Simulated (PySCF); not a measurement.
Spectra and structures to be paired. Computed with TDDFT CAM-B3LYP/def2-SVPD, vertical, gas phase, core orbitals frozen in the response in PySCF 2.14.0, density-fitted response routines. Geometries: PBE0-D3(BJ)/def2-SVP; one conformer of each isolated species. Triplets are in the Tamm–Dancoff approximation. Relativistic effects are left out although some hold elements past zinc.

A. `N[SiH2]NCC(F)(F)F`
B. `C[Se][Se]CC(F)(F)F`
C. `FB(F)[SiH2]N1CCCC1`

Lowest singlet levels (six at most, fewer where fewer were computed) with oscillator strengths:

1. 6.62 eV (f 0.033); 6.81 eV (f 0.015); 7.23 eV (f 0.014); 7.69 eV (f 0.012); 7.81 eV (f 0.050); 7.95 eV (f 0.060); T1 6.27 eV
2. 4.88 eV (f 0.016); 5.55 eV (f 0.008); 6.23 eV (f 0.006); 6.65 eV (f 0.038); 6.70 eV (f 0.005); 6.75 eV (f 0.015); T1 4.68 eV
3. 3.97 eV (f 0.003); 4.20 eV (f 0.005); 5.54 eV (f 0.002); 5.66 eV (f 0.001); 5.95 eV (f 0.004); 6.39 eV (f 0.038)

**Question.** Match each spectrum to its molecule.

**Answer.** 1 = A, 2 = C, 3 = B.
- A: S1 at 6.62 eV, HOMO-1→LUMO (49%), HOMO→LUMO (38%); Löwdin shares by element: HOMO nitrogen 56%, silicon 11%, carbon 8% or more (atoms not listed hold the other 25%); LUMO silicon 38%, hydrogen 26% or more, nitrogen 12% or more (atoms not listed hold the other 24%); HOMO -8.77 and LUMO 1.01 eV.
- B: S1 at 3.97 eV, HOMO→LUMO (95%); Löwdin shares by element: HOMO selenium 80%, carbon 15% or more; LUMO selenium 86%, carbon 8% or more; HOMO -8.16 and LUMO -0.53 eV.
- C: S1 at 4.88 eV, HOMO→LUMO (99%); Löwdin shares by element: HOMO nitrogen 52%, carbon 18% or more, silicon 7% (atoms not listed hold the other 23%); LUMO boron 38%, fluorine 27%, silicon 24%; HOMO -7.63 and LUMO 0.18 eV.

Cost: 3 timed runs behind this (TDDFT CAM-B3LYP/def2-SVPD; inputs of 13 to 19 atoms) took 1.7 to 6.5 min of wall time each, on one thread of Arm Neoverse N1 (where recorded). Some hosts were shared with other jobs, which can slow a run.
